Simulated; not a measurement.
Question: The americium ion Am22+, [Xe] 4f14 5d5. Method: non-relativistic Kohn-Sham, PBE, spin-polarised, spherical densities, point nucleus; computed with a radial shooting solver on a logarithmic mesh with Libxc functionals. Every spin shell is full or empty, so the densities are truly spherical. Functionals are evaluated on that one density, not self-consistently. Rank these exchange functionals by their error against the exact value of the orbitals, and give that value: LDA, B88, PBE, OPTX, B86b, G96, EV93, APBE, r2SCAN, MS2, Tao-Mo.

Answer: Exact: -435.759 hartree. From best to worst, with 100 (|E| - |E exact|)/|E exact| (equal figures are ties): B88 0.00, B86b -0.07, APBE +0.16, r2SCAN -0.25, PBE -0.40, G96 +0.42, EV93 -0.55, MS2 -0.72, Tao-Mo -0.89, OPTX +2.00, LDA -3.71.

Time and hardware: the run behind this took 0.38 s of wall time on one thread (processor not recorded).
